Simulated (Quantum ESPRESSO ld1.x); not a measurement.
ld1.x (Quantum ESPRESSO 7.5) input

```
 &input
    atom='Pa',
    iswitch=1,
    rel=1,
    lsd=1,
    dft='SLA-VWN',
    config='[Kr] 4d2 5s0 5p0',
    verbosity='high',
    prefix='ld1',
    max_out_wfc=37,
    file_charge='ld1.rho',
 /
```

Command: `OMP_NUM_THREADS=1 ld1.x < ld1.in > ld1.out`

Standard output:

```
     Program LD1 v.7.5 starts

     --------------------------- All-electron run ----------------------------

     scalar relativistic calculation

     atomic number is 91.00
     dft =SLA-VWN   lsd =1 sic =0 latt =0  beta=0.20 tr2=1.0E-14
     Exchange-correlation= SLA-VWN
                           (   1   2   0   0   0   0   0)
     mesh =2141 r(mesh) = 100.39782 a.u. xmin = -8.00 dx = 0.00800
     1 Ry =  13.60569312 eV, c = 137.03599908

     n l     nl                  e(Ry)          e(Ha)          e(eV)
     1 0     1S 1( 1.00)   -8511.978981621   -4255.989490811-115811.3738933
     2 0     2S 1( 1.00)   -1754.471208696    -877.235604348 -23870.7968587
     2 1     2P 1( 3.00)   -1497.435386492    -748.717693246 -20373.6463401
     3 0     3S 1( 1.00)    -589.696695359    -294.848347679  -8023.2322727
     3 1     3P 1( 3.00)    -517.634671004    -258.817335502  -7042.7784835
     4 0     4S 1( 1.00)    -275.571409887    -137.785704943  -3749.3400364
     4 1     4P 1( 3.00)    -249.044354001    -124.522177000  -3388.4210545
     3 2     3D 1( 5.00)    -456.258015175    -228.129007587  -6207.7065394
     4 2     4D 1( 2.00)    -224.697937400    -112.348968700  -3057.1711816
     5 0     5S 1( 0.00)    -158.631981510     -79.315990755  -2158.2980599
     5 1     5P 1( 0.00)    -146.439948142     -73.219974071  -1992.4169954
     1 0     1S 2( 1.00)   -8511.968571223   -4255.984285612-115811.2322526
     2 0     2S 2( 1.00)   -1754.248425089    -877.124212544 -23867.7657333
     2 1     2P 2( 3.00)   -1497.239683504    -748.619841752 -20370.9836653
     3 0     3S 2( 1.00)    -589.539468182    -294.769734091  -8021.0930880
     3 1     3P 2( 3.00)    -517.464673699    -258.732336850  -7040.4655523
     4 0     4S 2( 1.00)    -275.015485454    -137.507742727  -3741.7762992
     4 1     4P 2( 3.00)    -248.497460395    -124.248730197  -3380.9801880
     3 2     3D 2( 5.00)    -456.046997585    -228.023498792  -6204.8354988
     4 2     4D 2( 0.00)    -224.148606830    -112.074303415  -3049.6971585
     5 0     5S 2( 0.00)    -158.350146280     -79.175073140  -2154.4634963
     5 1     5P 2( 0.00)    -146.183221269     -73.091610634  -1988.9240483

     final scf error:  8.0E-15 reached in  21 iterations

     Etot =  -50169.265147 Ry,  -25084.632574 Ha, -682587.625802 eV
     Total magnetization:    2.00 Bohr mag.

     Ekin =   59495.876673 Ry,   29747.938337 Ha,  809482.640099 eV
     Encl = -118532.361299 Ry,  -59266.180650 Ha,-1612714.932979 eV
     Eh   =    9533.409314 Ry,    4766.704657 Ha,  129708.641549 eV
     Exc  =    -666.189836 Ry,    -333.094918 Ha,   -9063.974470 eV

     normalization and overlap integrals

     s(1S/1S) =  1.000000  <r> =   0.0139  <r2> =    0.0003  r(max) =   0.0083
     s(1S/2S) = -0.052743
     s(1S/3S) = -0.023335
     s(1S/4S) = -0.013047
     s(1S/5S) = -0.008534
     s(2S/2S) =  1.000000  <r> =   0.0582  <r2> =    0.0040  r(max) =   0.0491
     s(2S/3S) = -0.015347
     s(2S/4S) = -0.008126
     s(2S/5S) = -0.005222
     s(2P/2P) =  1.000000  <r> =   0.0541  <r2> =    0.0036  r(max) =   0.0418
     s(2P/3P) = -0.011630
     s(2P/4P) = -0.006013
     s(2P/5P) = -0.003864
     s(3S/3S) =  1.000000  <r> =   0.1486  <r2> =    0.0253  r(max) =   0.1377
     s(3S/4S) = -0.006091
     s(3S/5S) = -0.003690
     s(3P/3P) =  1.000000  <r> =   0.1519  <r2> =    0.0267  r(max) =   0.1399
     s(3P/4P) = -0.005161
     s(3P/5P) = -0.003109
     s(4S/4S) =  1.000000  <r> =   0.2982  <r2> =    0.1001  r(max) =   0.2944
     s(4S/5S) = -0.002996
     s(4P/4P) =  1.000000  <r> =   0.3118  <r2> =    0.1101  r(max) =   0.3089
     s(4P/5P) = -0.002659
     s(3D/3D) =  1.000000  <r> =   0.1375  <r2> =    0.0220  r(max) =   0.1145
     s(3D/4D) = -0.003910
     s(4D/4D) =  1.000000  <r> =   0.3089  <r2> =    0.1092  r(max) =   0.3015
     s(5S/5S) =  1.000000  <r> =   0.5074  <r2> =    0.2879  r(max) =   0.5237
     s(5P/5P) =  1.000000  <r> =   0.5313  <r2> =    0.3170  r(max) =   0.5494
     s(1S/1S) =  1.000000  <r> =   0.0139  <r2> =    0.0003  r(max) =   0.0083
     s(1S/2S) = -0.052745
     s(1S/3S) = -0.023338
     s(1S/4S) = -0.013045
     s(1S/5S) = -0.008521
     s(2S/2S) =  1.000000  <r> =   0.0582  <r2> =    0.0040  r(max) =   0.0491
     s(2S/3S) = -0.015349
     s(2S/4S) = -0.008125
     s(2S/5S) = -0.005214
     s(2P/2P) =  1.000000  <r> =   0.0541  <r2> =    0.0036  r(max) =   0.0418
     s(2P/3P) = -0.011632
     s(2P/4P) = -0.006010
     s(2P/5P) = -0.003858
     s(3S/3S) =  1.000000  <r> =   0.1485  <r2> =    0.0252  r(max) =   0.1377
     s(3S/4S) = -0.006091
     s(3S/5S) = -0.003685
     s(3P/3P) =  1.000000  <r> =   0.1518  <r2> =    0.0267  r(max) =   0.1399
     s(3P/4P) = -0.005160
     s(3P/5P) = -0.003106
     s(4S/4S) =  1.000000  <r> =   0.2983  <r2> =    0.1001  r(max) =   0.2944
     s(4S/5S) = -0.002992
     s(4P/4P) =  1.000000  <r> =   0.3119  <r2> =    0.1102  r(max) =   0.3089
     s(4P/5P) = -0.002655
     s(3D/3D) =  1.000000  <r> =   0.1375  <r2> =    0.0220  r(max) =   0.1145
     s(3D/4D) = -0.003908
     s(4D/4D) =  1.000000  <r> =   0.3090  <r2> =    0.1092  r(max) =   0.3015
     s(5S/5S) =  1.000000  <r> =   0.5080  <r2> =    0.2886  r(max) =   0.5237
     s(5P/5P) =  1.000000  <r> =   0.5320  <r2> =    0.3178  r(max) =   0.5494

     ------------------------ End of All-electron run ------------------------
```

Run on one thread of a shared host, so times are rough (Intel(R) Xeon(R) Processor @ 2.60GHz): 0.75 s of CPU time, 0.79 s wall, 21 iterations on 2141 mesh points.
